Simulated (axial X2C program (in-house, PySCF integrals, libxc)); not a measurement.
## TsN: from the spin-free to the two-component result

Calculated with an in-house all-electron X2C program for linear molecules (integrals from PySCF). Spin-free means the one-electron spin-free X2C Hamiltonian; two-component (2c) means X2C with spin–orbit coupling and atomic mean-field two-electron Coulomb and Gaunt terms, so the difference of the two also holds small scalar two-electron terms. Basis: Ts dyall-cv3z [14s16p11d8f1g], N dyall-av3z [7s7p3d2f] (cores contracted in-house); Gaussian nuclei, density fitting, unrestricted open shells. Masses: Ts 294 u (mass number), N 14.003 u.

Spin-free state: M_S = 1, Λ = 0 (beyond evenly filled blocks: π+α, π-α); fragments Ts + N.

```json
{"level": "PBE0", "Re (Å)": "2.179", "ωe (cm⁻¹)": "541.3", "De (eV)": "1.622", "μ (D)": "-2.41"}
{"level": "BP86", "Re (Å)": "2.185", "ωe (cm⁻¹)": "546.5", "De (eV)": "2.225", "μ (D)": "-2.61"}
```

Dipoles are positive if N is the positive end.

Two-component determinant lowest at the distance of the search:

Ω = 1 (⟨Sz⟩ = 1.06, ⟨Lz⟩ = -0.06 at PBE0); fragments Ts + N.

```
level  Re (Å)  ωe (cm⁻¹)  De (eV)  μ (D)
 PBE0   2.345      386.1    0.913  -3.49
 BP86   2.333      421.0    1.487  -3.62
```

(1) From the two tables, how do the constants change at the PBE0 level (2c against spin-free)?

One determinant describes the state; a PBE0 search over occupations chose it and may have missed a lower one. Dissociation energies refer to the lowest single-determinant-based atoms at the same level and basis. Density functionals use the spin component along the axis (collinear). Without a current term, density functionals place determinants with orbital angular momentum somewhat too high. With several unpaired electrons one determinant need not be a pure state. Open-shell Ω = 0 determinants with evenly filled partner blocks cannot be reached by this program, so the Ω shown need not be the lowest component. This is the Ω = 1 component of a π² triplet; the 0⁺ component is not one determinant and can lie lowest. The determinant is spin-polarised beyond a pure state at some levels (its spin-free form has ⟨S²⟩ too high), which makes Re and μ there less reliable.

Results:

(1) At the PBE0 level Re increases by 0.166 Å and ωe drops by 155.2 cm⁻¹; De changes by -0.709 eV.

Timing: 4 timed runs behind this (inputs of 2 atoms) took 7.6 to 29 s of wall time each, on one thread of Arm Neoverse N1. The hosts were shared with other jobs, which can slow a run.
